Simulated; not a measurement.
All-electron atom: neutral roentgenium in [Rn] 5f14 6d9 7s1 6f1 (a chosen configuration; the ground configuration is not known).

Calculated with a radial shooting solver on a logarithmic mesh with Libxc functionals: Dirac Kohn-Sham, PBE, spin-unpolarised, spherical densities, point nucleus; open shells fill j = l - 1/2 first.

Energy parts (hartree):
| part | energy |
|---|---|
| total | -46346.2025 |
| kinetic | 67042.8592 |
| electron-nucleus | -129221.6732 |
| Hartree | 16525.5561 |
| exchange-correlation | -692.9445 |

Orbitals (lengths in bohr, moments of r in powers of bohr):
| orbital | occ. | eigenvalue (hartree) | <r^4> |
|---|---|---|---|
| 1s1/2 | 2 | -6915.141 | 6.451e-08 |
| 2s1/2 | 2 | -1399.114 | 7.801e-06 |
| 2p1/2 | 2 | -1354.259 | 4.151e-06 |
| 2p3/2 | 4 | -973.6732 | 0.00001223 |
| 3s1/2 | 2 | -373.5138 | 0.0002824 |
| 3p1/2 | 2 | -353.7497 | 0.0002310 |
| 3p3/2 | 4 | -261.8794 | 0.0005031 |
| 3d3/2 | 4 | -234.2196 | 0.0003032 |
| 3d5/2 | 6 | -218.4475 | 0.0003691 |
| 4s1/2 | 2 | -106.0594 | 0.005331 |
| 4p1/2 | 2 | -96.82315 | 0.005202 |
| 4p3/2 | 4 | -70.75813 | 0.01016 |
| 4d3/2 | 4 | -57.35258 | 0.009661 |
| 4d5/2 | 6 | -53.13141 | 0.01135 |
| 4f5/2 | 6 | -35.52744 | 0.009374 |
| 4f7/2 | 8 | -34.29103 | 0.01010 |
| 5s1/2 | 2 | -27.27218 | 0.07820 |
| 5p1/2 | 2 | -23.25773 | 0.08669 |
| 5p3/2 | 4 | -15.86712 | 0.1688 |
| 5d3/2 | 4 | -10.29383 | 0.2267 |
| 5d5/2 | 6 | -9.24957 | 0.2693 |
| 6s1/2 | 2 | -4.96013 | 1.421 |
| 6p1/2 | 2 | -3.56360 | 1.964 |
| 5f5/2 | 6 | -2.72231 | 0.6312 |
| 5f7/2 | 8 | -2.50855 | 0.7008 |
| 6p3/2 | 4 | -2.08177 | 4.701 |
| 6d3/2 | 4 | -0.59394 | 19.06 |
| 7s1/2 | 1 | -0.56785 | 64.22 |
| 6d5/2 | 5 | -0.48608 | 26.82 |
| 6f5/2 | 1 | -0.01594 | 143300 |
| 6f7/2 | 0 | -0.01594 | 143400 |

The highest occupied level is 6f5/2 at -0.434 eV. Summed over all electrons, <r^2> = 394.4 bohr^2, which gives a Langevin (diamagnetic) susceptibility term of -312 x 10^-6 cm^3/mol.

The run behind this took 0.38 s of wall time on one thread (processor not recorded).
